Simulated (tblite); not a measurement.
C9H14P (charge +1).
Geometry (GFN2-xTB, Å), atoms numbered from 1 in this order:
```xyz
24
C9H14P angstrom
C      1.2651   -1.8909    2.6722
C      1.3983   -0.9244    1.7618
C      0.4955   -0.6919    0.6621
C      0.5946    0.3766   -0.1859
C      1.5492    1.4595   -0.1937
C      1.5435    2.4181   -1.1150
P     -0.7375    0.3268   -1.3805
C     -2.0406    1.5607   -1.1522
C     -1.2833   -1.3543   -0.9600
C     -0.6467   -1.6424    0.4135
H      0.4493   -2.5932    2.6751
H      1.9848   -1.9996    3.4646
H      2.2403   -0.2522    1.8381
H      2.2892    1.4675    0.5920
H      0.8195    2.4283   -1.9202
H      2.2629    3.2165   -1.1094
H     -0.3322    0.3769   -2.7005
H     -2.8538    1.3689   -1.8530
H     -2.4151    1.4874   -0.1298
H     -1.6524    2.5654   -1.3151
H     -0.8976   -2.0458   -1.7135
H     -2.3702   -1.4424   -0.9461
H     -1.3812   -1.5225    1.2138
H     -0.2932   -2.6731    0.4554
```

Calculated harmonic vibrations of the isolated species, GFN2-xTB (tblite), most abundant isotopes, no scaling. Errors from tens to a few hundred cm⁻¹ against measured bands are possible. Modes of hydrogen on phosphorus can be 10 to 20 % off. One conformer, not necessarily the lowest.

Harmonic wavenumbers (cm⁻¹): 57.8, 97.5, 100.9, 132.4, 146.2, 153.6, 184.1, 210.8, 246.6, 304.9, 389.9, 403.5, 422.3, 514.4, 546.9, 637.6, 652.9, 676.2, 688.3, 730.1, 780.5, 789.7, 822.9, 876.9, 887.3, 897.7, 912.1, 928.4, 942.0, 981.2, 985.7, 993.8, 994.7, 1050.7, 1089.2, 1153.7, 1176.6, 1217.0, 1236.9, 1260.7, 1306.9, 1310.6, 1319.5, 1381.6, 1386.2, 1390.8, 1398.6, 1406.3, 1458.0, 1546.9, 1625.9, 1648.1, 2374.7, 2956.1, 2968.7, 2985.1, 2986.8, 2992.3, 3003.2, 3006.1, 3038.9, 3088.1, 3096.6, 3119.5, 3149.4, 3152.1.

A = 1572, B = 942.2, C = 648.4 MHz; mass 153.083 u (most abundant isotopes); point group C1, symmetry number 1.

Question: What is the zero-point energy?

Answer: ½Σν̃ = 43186 cm⁻¹ = 123.47 kcal/mol.

Question: Entropy at 200 K, 1 bar (ideal gas, RRHO, classical rotation)?

Answer: Translation 39.03, rotation 29.00, vibration 22.53: S = 90.6 cal/(mol K).

Question: And Cp and H(200 K) − H(0)?

Answer: Cp = 33.73 cal/(mol K), of which vibrations give 25.79 (their classical limit is 66 R = 131.2); H(200 K) − H(0) = 4.15 kcal/mol without the zero-point energy, 2.56 from vibrations.

Question: How do the functions run with temperature in this model?

Answer: 
```
 T (K)  S (cal/(mol K))  Cp (cal/(mol K))  H − H(0) (kcal/mol)  G − H(0) (kcal/mol)  ln q(vib)
    50             59.7              13.9                 0.50                -2.49       0.39
   100             71.9              21.6                 1.39                -5.80       1.70
298.15            106.5              47.1                 8.11               -23.64       8.06
373.15            118.1              57.1                12.03               -32.06      10.51
   500            137.0              71.5                20.22               -48.25      14.66
   750            170.0              91.3                40.77               -86.74      22.67
  1000            198.2             104.1                65.30              -132.85      30.18
```

q(vib) and H(0) count from the zero-point level.

Question: Which modes carry the vibrational entropy at 200 K?

Answer: 57.8 cm⁻¹: 3.75; 97.5 cm⁻¹: 2.73; 100.9 cm⁻¹: 2.67; 132.4 cm⁻¹: 2.16; 146.2 cm⁻¹: 1.98; 153.6 cm⁻¹: 1.89 cal/(mol K); the other 60 give 7.36 together.

Question: What must be added to the electronic energy to get the Gibbs energy at 200 K and 1 bar?

Answer: ZPE + [H(200 K) − H(0)] − T·S = 123.47 + 4.15 − 18.11 = 109.51 kcal/mol.

Question: Blend soft modes into free rotors: weight 1/[1 + (100 cm⁻¹/ν̃)⁴] for the oscillator and the rest for a rotor with moment μB/(μ + B), μ = h/(8π²ν), B = 10⁻⁴⁴ kg m². What vibrational entropy results?

Answer: 21.74 cal/(mol K) in place of 22.53, which changes −T·S at 200 K by +0.16 kcal/mol.

Hindered rotation and anharmonicity are outside this model. Other conformers, if any are populated, would add a mixing term that is left out. The structure is chiral; the term R ln 2 for an equal mix with its mirror image is left out.
